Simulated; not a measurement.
**Worked example: C3H8Mg + C2H3N → C3H9MgN + C2H2**

Species: C3H8Mg `C[CH](C)[MgH]`, singlet; C2H3N `C#CN`, singlet; C3H9MgN `C[CH](C)[Mg][NH2]`, singlet; C2H2 (acetylene) `C#C`, singlet. The partners trade H for NH2: Mg–H and C–NH2 bonds give way to Mg–NH2 and C–H.

Shapes, held fixed at every level: PBE0-D4/def2-TZVP. Programs: an electronic-structure code. Electronic energies: no zero-point or thermal term.

At CCSD(T)/def2-TZVPP; 1 Eh = 2625.50 kJ/mol:

| species | energy (Eh) |
| --- | --- |
| C3H8Mg | -318.689967 |
| C2H3N | -132.461156 |
| C3H9MgN | -374.007839 |
| C2H2 | -77.188819 |

Work out ΔE of the reaction at this level.


1. Products less reactants: (-374.007839) + (-77.188819) − [(-318.689967) + (-132.461156)] = -0.045535 Eh = -119.6 kJ/mol.

Other levels give -119.0 (CCSD/def2-TZVPP) to -92.4 kJ/mol (HF/def2-SVP). No measured value is set beside it here. Outer-core shells of Mg are correlated, in sets that cover them unevenly. The median of the other levels is -104.7 kJ/mol.

Time and hardware: 27 timed runs behind this (inputs of 4 to 14 atoms) took 0.25 s to 5.2 min of wall time each (median 2.2 s), on 2 to 4 threads of AMD EPYC 9R45 or Intel Xeon at 2.5 GHz (where recorded). Some hosts were shared, and the program was a development build.
